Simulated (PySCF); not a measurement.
gallium atom (Ga), doublet.

PySCF was given this input:
```python
from pyscf import gto, scf, dft

mol = gto.M(
    atom='''
Ga    0.000000    0.000000    0.000000
''',
    basis='6-31g',
    charge=0,
    spin=1,
    verbose=4,
)

mf = dft.UKS(mol)
mf.xc = 'r2scan'
mf.kernel()
mf.analyze()
```

Q: What does this run give for the HOMO energy, number of basis functions, dipole moment, <S^2>, total energy?

A: 
```
Quantity                            Value
-------------------------  --------------
HOMO energy                      -3.09 eV
number of basis functions              27
dipole moment                      0.00 D
<S^2>                               0.750
total energy               -52366.2767 eV
```

These values belong to the state on which the SCF converged, which isn't shown to be the lowest.
